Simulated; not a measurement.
Th, configuration [Rn] 5f1 6d1 7s2 (not the ground configuration). Calculated with a radial shooting solver on a logarithmic mesh with Libxc functionals: Dirac Kohn-Sham, PBE, spin-unpolarised, spherical densities, point nucleus; open shells fill j = l - 1/2 first.

X-ray form factor f0, the Fourier transform of the density (f0(0) = 90):

| sin(theta)/lambda (1/angstrom) | f0 (electrons) |
|---|---|
| 0.05 | 88.166 |
| 0.1 | 84.079 |
| 0.15 | 79.570 |
| 0.2 | 75.188 |
| 0.25 | 71.002 |
| 0.3 | 67.075 |
| 0.4 | 60.135 |
| 0.5 | 54.254 |
| 0.6 | 49.148 |
| 0.8 | 40.782 |
| 1 | 34.421 |
| 1.25 | 28.284 |
| 1.5 | 23.463 |
| 2 | 17.168 |

The run behind this took 0.22 s on one thread (processor not recorded).
